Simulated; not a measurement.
Species: neutral hafnium. Configuration: [Xe] 4f14 5d2 6s2.

All-electron calculation, non-relativistic Kohn-Sham, revTPSS, spin-unpolarised, spherical densities, point nucleus; meta-GGA in the generalised Kohn-Sham scheme; relativity is left out, which matters for an element this heavy. Program: a radial shooting solver on a logarithmic mesh with Libxc functionals.

Energy parts (hartree):
part                       energy
total                 -14323.3442
kinetic                14319.4427
electron-nucleus      -34111.1007
Hartree                 5759.7212
exchange-correlation    -291.4074

Orbitals (lengths in bohr, moments of r in powers of bohr; <r^-3> diverges for s and p1/2):
orbital,occ.,eigenvalue (hartree),<1/r>,<r>,<r^-3>,<r^4>
1s,2,-2213.897,71.47,0.02104,-,8.821e-07
2s,2,-361.4213,16.73,0.08901,-,0.0001449
2p,6,-345.7660,16.76,0.07536,12990,0.00009154
3s,2,-81.67216,6.415,0.2267,-,0.005109
3p,6,-74.50421,6.360,0.2167,2754,0.004588
3d,10,-61.24603,6.278,0.1905,483.5,0.003154
4s,2,-15.98008,2.751,0.5079,-,0.1228
4p,6,-13.02733,2.656,0.5167,616.7,0.1374
4d,10,-7.69702,2.453,0.5377,92.91,0.1823
4f,14,-0.85977,1.968,0.6520,16.41,0.7634
5s,2,-2.06506,1.053,1.243,-,4.497
5p,6,-1.25451,0.9335,1.391,80.34,7.591
5d,2,-0.13552,0.5719,2.343,4.639,103.7
6s,2,-0.16207,0.3287,3.790,-,422.9
6p,0,-0.05390,0.2445,5.115,4.242,1623

The highest occupied level is 5d at -3.688 eV. Summed over all electrons, <r^2> = 77.23 bohr^2, which gives a Langevin (diamagnetic) susceptibility term of -61.2 x 10^-6 cm^3/mol. For comparison, the ionisation energy in NIST's Atomic Spectra Database is 6.825 eV (measured). In exact Kohn-Sham theory the highest level is minus the ionisation energy, but local and semilocal functionals leave it too shallow, through self-interaction and a potential that decays too fast; potentials with the right tail come closer. The density falls to 0.001 e/bohr^3 at r = 5.13 bohr.

Beside tabulated values, note that spin-unpolarised runs miss the spin-polarisation part of the exchange energy of open shells.

Timing: the calculation behind this needed 0.21 s of wall time on one thread (processor not recorded).
